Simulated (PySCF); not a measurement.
One of the candidates below gave these computed data.

All candidates are C5H10GeO.

| technique | computed result |
| --- | --- |
| 13C NMR | chemical shifts (computed TMS as zero) by class: 158.0 (1 C), 132.6 (1 C), 80.4 (1 C), 42.3 (1 C), 15.7 (1 C) ppm [GIAO PBE/pcSseg-1] |
| UV, first state | lowest singlet excitation: 6.40 eV (194 nm, f = 0.031) [TDDFT CAM-B3LYP/def2-SVPD] |
| Triplet | lowest triplet excitation (Tamm–Dancoff): 4.22 eV [TDA CAM-B3LYP/def2-SVPD] |
| UV, strongest line | among the 10 lowest singlet transitions: S2 at 6.69 eV (185 nm, f = 0.086) [TDDFT CAM-B3LYP/def2-SVPD] |
| Polarisability | 92.4 au [CAM-B3LYP/def2-SVPD] |
| Rotational structure | rotational constants A, B, C: 4.252, 0.837, 0.725 GHz [PBE0-D3(BJ)/def2-SVP] |

The electronic properties come from PySCF, for the isolated species, density fitting. Levels stand in brackets. The structure is a single PBE0-D3(BJ)/def2-SVP conformer in the gas phase; no vibrational or solvent corrections. The calculation is non-relativistic and has no spin–orbit coupling, an omission that weighs most on germanium. Each NMR value is the plain mean over a class of atoms that symmetry, rotation or inversion makes alike.

Question: Which candidate is it?
A. `CC1=CC[C@@H]1[O][GeH3]`
B. `OC[C@H]1C=C[CH2][GeH2]1`
C. `C=CC/C=C\[O][GeH3]`
D. `[GeH3][O][C@H]1CC12CC2`

Answer: A. It is `CC1=CC[C@@H]1[O][GeH3]`. Numbering: `[CH3:1][C:2]1=[CH:3][CH2:4][C@@H:5]1[O:6][GeH3:7]`. 5 carbons fall into 5 classes; from least to most shielded: fully substituted alkene carbon [C2] (158.0 ppm), alkene CH carbon [C3] (132.6 ppm), ring sp3 carbon bound to oxygen [C5] (80.4 ppm), allylic carbon [C4] (42.3 ppm), allylic carbon [C1] (15.7 ppm). The optimised geometry has point group C1 and is an asymmetric top.

The others, at the same levels:
- `[GeH3][O][C@H]1CC12CC2` fails: its computed 13C shifts are 63.1 (1 C), 17.2 (1 C), 14.1 (1 C), 11.6 (1 C), 8.9 (1 C) ppm, lowest triplet excitation (Tamm–Dancoff) is 5.97 eV (against 4.22 eV) and strongest line among the 10 lowest singlet transitions is S9 at 7.99 eV (155 nm, f = 0.022) (against S2 at 6.69 eV).
- `C=CC/C=C\[O][GeH3]` fails: its computed 13C shifts are 155.9 (1 C), 147.6 (1 C), 118.7 (1 C), 115.2 (1 C), 35.2 (1 C) ppm, lowest singlet excitation is 5.78 eV (214 nm, f = 0.052) (against 6.40 eV) and strongest line among the 10 lowest singlet transitions is S7 at 7.13 eV (174 nm, f = 0.132) (against S2 at 6.69 eV).
- `OC[C@H]1C=C[CH2][GeH2]1` fails: its computed lowest singlet excitation is 6.60 eV (188 nm, f = 0.085) (against 6.40 eV), rotational constant A is 2.387 GHz (against 4.252 GHz) and smallest rotational constant is 1.329 GHz (against 0.725 GHz).

Each candidate is one conformer, not necessarily the lowest. The conformers computed, where there is a choice (atom-mapped SMILES and torsion angles):
- `[CH3:1][C:2]1=[CH:3][CH2:4][C@@H:5]1[O:6][GeH3:7]`: C4–C5–O6–Ge7 80°
- `[GeH3:1][O:2][C@H:3]1[CH2:4][C:5]12[CH2:6][CH2:7]2`: Ge1–O2–C3–C4 -6°
- `[CH2:1]=[CH:2][CH2:3]/[CH:4]=[CH:5]\[O:6][GeH3:7]`: C1–C2–C3–C4 135°, C2–C3–C4–C5 -104°, C4–C5–O6–Ge7 65°

The conformers of `OC[C@H]1C=C[CH2][GeH2]1` aren't listed.

Wall times with 17 atoms in the input: PBE/pcSseg-1 NMR shielding (3 runs), 39 to 66 s each; PBE0-D3(BJ)/def2-SVP geometry optimisation (2 runs), 1.7 to 3.3 min each; TDDFT CAM-B3LYP/def2-SVPD (4 runs), 3.6 to 7.4 min each. They ran on one thread of various Arm Neoverse processors. The times give a sense of scale, and aren't a controlled comparison. The hosts were shared, so the times are rough.
